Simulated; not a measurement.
Consider the redistribution: `N=C[SiH](N)N` + `BBCl` → `N[SiH](N)Cl` + `BBC=N`.

Program: an electronic-structure code. Geometries: PBE0-D4/def2-TZVP. ΔE: electronic, gas phase. CCSD(T)/CBS is the MP2 limit (def2-TZVPP, def2-QZVPP) plus CCSD(T) − MP2 in def2-TZVPP, frozen cores. DFT in def2-TZVPP. B3LYP here is the variant with VWN-RPA as its local correlation; programs differ in this. Each species was taken in one conformer, which may not be the lowest.

| level | ΔE (eV) |
| --- | --- |
| PBE-D4 | -0.38 |
| B3LYP-D4 | -0.34 |
| B3LYP | -0.35 |
| MP2/def2-TZVPP | -0.28 |

**Question.** What does CCSD(T)/CBS give? (Best estimate.)

**Answer.** The calculation gave: -0.30 eV. The listed levels differ from it by -0.08, -0.04, -0.05, 0.02 eV.

Largest T1 diagnostic among the species: 0.015.

In def2-TZVPP, CCSD(T) changes the Hartree–Fock value by +0.08 eV (the triples alone add +0.01 eV) and MP2 changes it by +0.06 eV.

CCSD(T)/CBS has its own doubt, a few kJ/mol and more with outer-core shells, so smaller differences from it don't rank the levels.

Wall times of runs on species here (6 to 12 atoms): PBE-D4/def2-TZVPP single point (4 runs), 1.4 to 4 s each on 2 to 4 threads; PBE0-D4/def2-TZVP vibrational analysis (3 runs), 34 s to 2.7 min each on 2 threads. They ran on Arm Neoverse N1 or Arm Neoverse V1 (where recorded). Some hosts were shared, and the program was a development build.
